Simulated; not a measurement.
The numbers below are computed, except where a source is named.
Np53+, 40 electrons, occupied as [Kr] 4d4. Code: a radial shooting solver on a logarithmic mesh with Libxc functionals. Model: Dirac Kohn-Sham, LB94 model potential, spin-unpolarised, spherical densities, finite nucleus; open shells fill j = l - 1/2 first; Fermi nuclear charge, rms radius 5.7436 fm.

Normalised radial functions P(r) = r R(r) (large component), r in bohr:

r	3p3/2	3d5/2	4d5/2
0.001013	0.0127	0.0001	0.0000
0.001298	0.0200	0.0001	0.0001
0.001676	0.0318	0.0003	0.0002
0.002165	0.0504	0.0006	0.0004
0.002775	0.0780	0.0012	0.0008
0.003585	0.1215	0.0024	0.0016
0.004593	0.1846	0.0048	0.0032
0.005934	0.2802	0.0097	0.0065
0.007604	0.4121	0.0190	0.0127
0.009822	0.5988	0.0377	0.0250
0.01259	0.8331	0.0716	0.0475
0.01626	1.1214	0.1358	0.0899
0.021	1.4208	0.2499	0.1646
0.02691	1.6470	0.4350	0.2844
0.03477	1.6885	0.7349	0.4746
0.04455	1.3940	1.1524	0.7287
0.05755	0.6296	1.6999	1.0336
0.07375	-0.5141	2.2602	1.2784
0.09526	-1.8053	2.6967	1.3050
0.1221	-2.6718	2.7792	0.9194
0.1577	-2.7436	2.3892	0.0213
0.2037	-2.0135	1.6238	-1.1322
0.261	-1.0555	0.8420	-1.9413
0.3372	-0.3567	0.2965	-1.9724
0.4321	-0.0758	0.0687	-1.3123
0.5582	-0.0080	0.0083	-0.5344
0.7153	-0.0004	0.0005	-0.1280
0.9239	0.0000	0.0000	-0.0142
1.184	0.0000	0.0000	-0.0007
1.529	0.0000	0.0000	0.0000

3p3/2: eigenvalue -7103.4 eV, 1 radial node at r = 0.0665 bohr, <r> = 0.152 bohr, 90 % of the charge inside 0.227 bohr. 3d5/2: eigenvalue -6368.3 eV, 0 radial nodes, <r> = 0.136 bohr, 90 % of the charge inside 0.209 bohr. 4d5/2 (empty): eigenvalue -3116.3 eV, 1 radial node at r = 0.158 bohr, <r> = 0.306 bohr, 90 % of the charge inside 0.446 bohr.

Cost: the run behind this took 0.21 s on one thread (processor not recorded).
